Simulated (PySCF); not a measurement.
Computed structure and properties of Ra(NC)2

System: Ra(NC)2 (singlet); start: template (C2v). Method: PySCF 2.14.0, RKS PBE0, Ra CRENBL with ECP78, N def2-SVP, C def2-SVP; non-relativistic Hamiltonian with scalar-relativistic core potentials where named; density fitting; no spin-orbit coupling.

Input of the relaxation:

```python
mol = gto.M(atom='''
Ra     0.00000     0.00000    -0.24697
N      2.45320    -0.00000     0.85093
C      3.53030    -0.00000     1.33293
N     -2.45320     0.00000     0.85093
C     -3.53030     0.00000     1.33293''',
    basis={'Ra': 'CRENBL', 'N': 'def2-SVP', 'C': 'def2-SVP'},
    ecp={'Ra': 'CRENBL'},
    charge=0, spin=0)
mf = dft.RKS(mol, xc='PBE0')
mf.grids.atom_grid = (50, 194)
mf = mf.density_fit()  # fitting sets: Ra AutoAux, N def2-universal-JKFIT, C def2-universal-JKFIT
mf.conv_tol = 1e-08; mf.max_cycle = 55
mf.kernel(dm0)  # dm0: converged density of the start geometry
# quasi-Newton relaxation in Cartesian coordinates to a largest gradient under 0.00045 Eh/bohr, steps kept in the point group
```

Run from Python with OMP_NUM_THREADS=2; the lines above give its settings. Where DIIS fails, smearing, a level shift and second-order steps follow.
It took 18 s on 2 threads of Arm Neoverse V1 (shared host), from the converged density of the start.

Course of the relaxation:

```tsv
step	energy above end (eV)	largest force component within the symmetry (eV/Å)
0	0.1004	0.789
1	0.0557	0.345
2	0.0234	0.516
3	0.0154	0.156
4	0.0109	0.158
5	0.0026	0.221
6	0.0007	0.114
7	0.0001	0.018
8	0.0000	0.020
```

Relaxed geometry (C2v):

```xyz
5

Ra    0.0000    0.0000   -0.4049
N     2.2126    0.0000    0.9032
C     3.3022    0.0000    1.3597
N    -2.2126    0.0000    0.9032
C    -3.3022    0.0000    1.3597
```

| contact | Å |
| --- | --- |
| Ra1–N2 (NC) | 2.570 |
| Ra1–N4 (NC) | 2.570 |

On the finer grid (75, 302):

| Item | Value |
| --- | --- |
| HOMO | -7.08 eV |
| LUMO | -2.39 eV |
| Dipole about the centre of mass | 10.10 D |
| Set of Mulliken populations of Ra1 outside the core potential | s 2.13, p 6.12, d 0.48 |
| D3(BJ) dispersion energy (not in the energies) | -0.100 eV |

```csv
atom,Mulliken (e),Löwdin (e),spin (e)
Ra1,1.27,0.99,0.00
N2,-0.45,-0.34,0.00
C3,-0.19,-0.15,0.00
N4,-0.45,-0.34,0.00
C5,-0.19,-0.15,0.00
```

On the grid (50, 194), as all that follows. Harmonic modes: a minimum within the noise of the softest modes; lowest 31 cm⁻¹ (negative: unstable), highest 2172 cm⁻¹, zero-point energy 0.326 eV.

Taking off one NC (charge -1, singlet; the rest: singlet) in vacuum, both parts rigid, costs 6.70 eV; the small basis without counterpoise inflates it. Most of it is the attraction of opposite charges; other ways to part are cheaper, and one spin state was tried for the rest.

Rigid scan of NC along the line from its metal:

distance to N2 (Å), energy (eV) and a bar:
```
     2.27      0.532 #######
     2.37      0.210 ###
     2.47      0.047 #
     2.57      0.000 
     2.67      0.036 
     2.77      0.129 ##
     2.97      0.419 #####
     3.27      0.947 ############
     3.67      1.628 #####################
     4.17      2.326 ##############################
```

One start shape was tried, so this needn't be the lowest isomer.
